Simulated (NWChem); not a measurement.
System: GaAsH₆O; SMILES of its parts [AsH3].[OH][GaH2]

```xyz
9

Ga    -0.3755     1.2603    -0.0025
H     -1.0752     1.4676     1.3917
H     -1.0531     1.3726    -1.4099
O      1.4317     1.4232    -0.0660
H      1.8312     1.5916     0.7927
As    -0.0100    -1.4649    -0.0022
H      0.9038    -1.9837     1.0875
H      0.8537    -1.9024    -1.1633
H     -0.9447    -2.6609    -0.0188
```
Atoms are numbered in this order, from 1.

Computed with NWChem. Structure relaxed at the PBE0/def2-SVP level. Level PBE0/def2-SVP: single points from the atomic guess with DIIS by default; each run changes one setting, and all converged runs end within 0.3 mHa of each other. cgmin counts macro-iterations, each dearer than a DIIS step.

Task: Which setting needs the most SCF iterations, or fails (quadratically convergent solver (cgmin); defaults; occupation smearing of 0.005 Ha; no DIIS, 40 % damping; DIIS on 3 Fock matrices)?

Result: no DIIS, 40 % damping, with 19 against 7 for the defaults.
```tsv
setting	SCF iterations
defaults	7
occupation smearing of 0.005 Ha	7
quadratically convergent solver (cgmin)	4
DIIS on 3 Fock matrices	8
no DIIS, 40 % damping	19
```
